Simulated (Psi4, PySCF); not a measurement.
The PySCF input:
```python
from pyscf import gto, scf, dft

mol = gto.Mole()
mol.atom = '''
    C     0.00522404   -0.65803470    0.81160491
    C     0.00258559    0.67078963    0.80110802
    C    -0.00181609   -0.78077129   -0.68679068
    C    -0.00489486    0.76981077   -0.69903932
    H     0.01043100   -1.40624811    1.58354624
    H     0.00479724    1.43111936    1.56113280
    H    -0.89062366   -1.24422161   -1.11243761
    H     0.88461218   -1.24076490   -1.12106160
    H     0.87971347    1.22640274   -1.14055069
    H    -0.89552237    1.22294603   -1.13192670
'''
mol.basis = '6-31g**'
mol.verbose = 3
mol.build()

mf = dft.RKS(mol)
mf.xc = 'camb3lyp'
mf.grids.atom_grid = (99, 590)
mf.grids.prune = None
mf.kernel()
```

Give the equivalent Psi4 input.

Several could match; the one computed here: 
```
memory 2 GB

molecule {
0 1
  C     0.00522404   -0.65803470    0.81160491
  C     0.00258559    0.67078963    0.80110802
  C    -0.00181609   -0.78077129   -0.68679068
  C    -0.00489486    0.76981077   -0.69903932
  H     0.01043100   -1.40624811    1.58354624
  H     0.00479724    1.43111936    1.56113280
  H    -0.89062366   -1.24422161   -1.11243761
  H     0.88461218   -1.24076490   -1.12106160
  H     0.87971347    1.22640274   -1.14055069
  H    -0.89552237    1.22294603   -1.13192670
}

set basis 6-31g**
set scf_type pk
set puream true
set d_convergence 1e-8
set dft_radial_points 99
set dft_spherical_points 590

energy('cam-b3lyp')
print_variables()
```

Both were run: PySCF gave -155.878245 Eh and Psi4 -155.878245 Eh, 0.000 mEh apart.
